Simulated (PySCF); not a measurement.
Geometry:
| atom | x (Å) | y (Å) | z (Å) |
| --- | --- | --- | --- |
| Cu1 | 0.014 | -0.008 | -2.103 |
| C2 | 0.011 | -0.010 | -0.195 |
| N3 | -1.041 | -0.123 | 0.645 |
| C4 | -0.673 | -0.079 | 1.971 |
| C5 | 0.678 | 0.071 | 1.976 |
| N6 | 1.057 | 0.108 | 0.653 |
| H7 | -1.990 | -0.229 | 0.311 |
| H8 | -1.382 | -0.156 | 2.790 |
| H9 | 1.382 | 0.149 | 2.799 |
| H10 | 2.008 | 0.215 | 0.325 |
| C11 | 0.018 | -0.008 | -3.978 |
| N12 | 0.033 | -0.012 | -5.144 |

Geometry: PBE0-D3(BJ)/def2-SVP; GIAO shifts from PySCF 2.14, gas phase, non-relativistic, averaged over equivalent atoms.

At PBE/pcSseg-1 (pcSseg-2 on Cu) (212 basis functions, 2.6 min wall time on 1 thread of an Intel Xeon, shared host):
| atoms | δ (ppm) |
| --- | --- |
| C2 | 171.5 |
| C11 | 131.2 |
| C4/C5 | 117.7 |
| N12 | 348.5 |
| N3/N6 | 203.8 |
| H7/H10 | 8.39 |
| H8/H9 | 6.79 |

Scale: TMS for ¹³C (σref 180.03) and ¹H (σref 31.20); ¹⁵N (σref 265.06) vs NH3 (reference shieldings calculated alike).

What do these become at PBE0/pcSseg-1 (pcSseg-2 on Cu)?

Results:


```tsv
atoms	δ at PBE0/pcSseg-1 (pcSseg-2 on Cu)	change
C2	181.3	+9.8
C11	139.4	+8.2
C4/C5	121.0	+3.3
N12	354.5	+6.0
N3/N6	203.4	-0.4
H7/H10	8.64	+0.25
H8/H9	7.01	+0.22
```

References, each an isolated molecule treated in the same way: ¹³C (σ = 184.41 ppm) and ¹H (σ = 31.27 ppm) against TMS; NH3 for ¹⁵N (σ = 265.67 ppm).

The largest change is at C2 (carbon bonded to Cu, 2 N). Cost: 212 basis functions, 2.2 min wall time on 1 thread of an Intel Xeon, shared host. The order of the carbon signals is the same at both levels.

Experimental scales use liquid or dissolved standards, which lie at an offset from isolated NH3 (liquid NH3: subtract about 20 ppm). Unscaled 15N shifts of sp2 nitrogen come out 20 to 40 ppm too high even then.
